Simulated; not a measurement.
Program: an electronic-structure code.

The input (input.yaml):

```yaml
crystal:
  periodic: [false, false, false]
  atoms:
    - { symbol: B, position_ang: [-1.542664, 1.629259, 0.117395] }
    - { symbol: O, position_ang: [-1.104213, 0.473583, -0.355423] }
    - { symbol: C, position_ang: [0.181637, -0.016669, 0.211648] }
    - { symbol: C, position_ang: [1.264276, 0.695841, -0.719284] }
    - { symbol: Si, position_ang: [0.051108, -1.912325, 0.35172] }
    - { symbol: H, position_ang: [-1.321753, 2.423352, 0.967093] }
    - { symbol: H, position_ang: [-2.511886, 1.845294, -0.595562] }
    - { symbol: H, position_ang: [0.248115, 0.359756, 1.239211] }
    - { symbol: H, position_ang: [1.882865, -0.056852, -1.214912] }
    - { symbol: H, position_ang: [1.980723, 1.435871, -0.20983] }
    - { symbol: H, position_ang: [0.67159, 1.256602, -1.499431] }
    - { symbol: H, position_ang: [-1.201253, -2.375084, 1.009207] }
    - { symbol: H, position_ang: [1.056141, -2.370599, 1.126046] }
    - { symbol: H, position_ang: [0.031855, -2.444959, -1.060026] }
basis:
  gaussian: { orbitals: STO-3G }
hamiltonian:
  xc: pbe0
  dispersion: d4
md:
  timestep: 1.0
  n_steps: 25
  ensemble: nve
  temperature: 300.0
  initial_velocities: maxwell_boltzmann
  seed: 483560
  masses: [{ species: H, mass: 2.014 }]
  friction: 0.01
scf:
  lower_state_search: "off"
```

Run as:

```bash
$ dft run input.yaml --threads 1 --pin off --max-ram 2048MiB --backend cpu --events-out ev --progress --plain --runs-dir out
```

Question: What does the program answer?

Answer: The input was rejected before any iteration.

```
Error: invalid value for `md.friction`: only applies to ensemble: nvt_langevin or npt_langevin — drop it or switch ensemble
```

Time and hardware: the PBE0-D4/STO-3G dynamics run behind this (14 atoms in its input) lasted 0.02 s of wall time on one thread of Intel Xeon Platinum 8488C (Sapphire Rapids). The host was shared, and the program was a development build.
